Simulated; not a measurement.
Co(PH2)(CO)4 (C₄H₂CoO₄P). Charge 0, multiplicity 1. Geometry r2SCAN-D4/def2-SVP.

| atom | x (Å) | y (Å) | z (Å) |
| --- | --- | --- | --- |
| Co1 | 0.0403 | -0.1232 | -0.3823 |
| P2 | 0.7248 | 0.8111 | 1.7069 |
| H3 | -0.3808 | 1.6943 | 1.9289 |
| H4 | 0.1713 | -0.1743 | 2.5868 |
| C5 | -0.5530 | -0.8316 | -1.8929 |
| O6 | -0.9393 | -1.2900 | -2.8697 |
| C7 | 0.4991 | 1.4687 | -1.0582 |
| O8 | 0.7895 | 2.4959 | -1.4790 |
| C9 | -1.4920 | -0.3166 | 0.4905 |
| O10 | -2.4967 | -0.4529 | 1.0335 |
| C11 | 1.3869 | -1.2735 | -0.1221 |
| O12 | 2.2498 | -2.0080 | 0.0577 |

The restricted singlet is unstable towards broken spin symmetry in Hartree–Fock (as tested in another run); at HF/STO-3G this wasn't settled.

(1) Estimate the orbital energies around the gap (eV) with HF/STO-3G, PBE-D4/def2-SVP, r2SCAN-D4/def2-TZVP, r2SCAN-D4/def2-TZVPD, PBE0-D4/def2-TZVP.

Answers

(1) 
```tsv
orbital	HF/STO-3G	PBE-D4/def2-SVP	r2SCAN-D4/def2-TZVP	r2SCAN-D4/def2-TZVPD	PBE0-D4/def2-TZVP
HOMO−13	-16.13	-11.55	-12.14	-12.15	-13.51
HOMO−12	-15.96	-11.45	-12.05	-12.07	-13.45
HOMO−11	-15.53	-11.44	-12.05	-12.07	-13.39
HOMO−10	-15.28	-11.29	-11.86	-11.87	-13.23
HOMO−9	-15.10	-11.20	-11.79	-11.80	-13.10
HOMO−8	-14.78	-11.08	-11.75	-11.76	-13.10
HOMO−7	-14.11	-11.03	-11.69	-11.71	-13.04
HOMO−6	-12.23	-9.43	-9.94	-9.95	-10.88
HOMO−5	-12.03	-8.20	-8.66	-8.67	-9.70
HOMO−4	-11.03	-7.61	-8.12	-8.13	-9.28
HOMO−3	-9.06	-7.44	-7.96	-7.98	-9.20
HOMO−2	-8.58	-6.67	-7.06	-7.07	-8.00
HOMO−1	-5.56	-6.28	-6.69	-6.71	-7.71
HOMO	-3.81	-5.99	-6.39	-6.40	-7.19
LUMO	5.54	-2.75	-2.90	-2.92	-1.75
LUMO+1	5.55	-2.15	-2.23	-2.25	-1.37
LUMO+2	5.89	-2.08	-2.15	-2.17	-1.29
LUMO+3	6.15	-1.62	-1.69	-1.72	-0.81
LUMO+4	6.72	-1.60	-1.65	-1.69	-0.77
LUMO+5	6.86	-1.59	-1.60	-1.63	-0.68
```

Run times: 5 timed runs behind this (inputs of 12 atoms) needed 1.6 to 9 s of wall time each (median 4.7 s), on 2 threads of AMD EPYC 7R13, plus one NVIDIA H100 GPU for 3 of the runs. Of these: PBE-D4/def2-SVP single point, 3.3 s on 2 threads; r2SCAN-D4/def2-TZVP single point, 9 s on one NVIDIA H100 GPU, with 2 threads. Each time covers all that its run computed. The hosts and some GPUs were shared, so the times are rough. The program was a development build.
